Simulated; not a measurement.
Problem. These are the eigenvalues of the occupied orbitals of an atom or ion with whole-number occupations (eV). Calculated with a radial shooting solver on a logarithmic mesh with Libxc functionals: scalar-relativistic Kohn-Sham, exchange-only LDA, spin-polarised, spherical densities, point nucleus.

1s up: -135216.8
1s down: -135216.5
2s up: -28186.91
2s down: -28180.62
2p up: -23475.40
2p down: -23469.75
3s up: -9344.963
3s down: -9340.579
3p up: -8045.222
3p down: -8040.480
3d up: -7041.699
3d down: -7035.714
4s up: -4262.217
4s down: -4247.649
4p up: -3792.575
4p down: -3778.263
4d up: -3395.371
4d down: -3380.960

Which element is it, and in what charge state? The configuration may be excited. Open shells, if any, are filled with parallel spins first.

Solution. Z = 97, berkelium, charge +55: Bk55+ in [Kr] 4d6. The list shows which subshells hold electrons but not how many an open one holds; the 1s level, -4969.1 hartree, gives Z - s = 99.7 by -(Z - s)^2/2, which with screening and relativity narrows Z to a few neighbours, and the depths of the outer levels then fix element, charge and occupations together.

The calculation behind this took 0.19 s on one thread (processor not recorded).
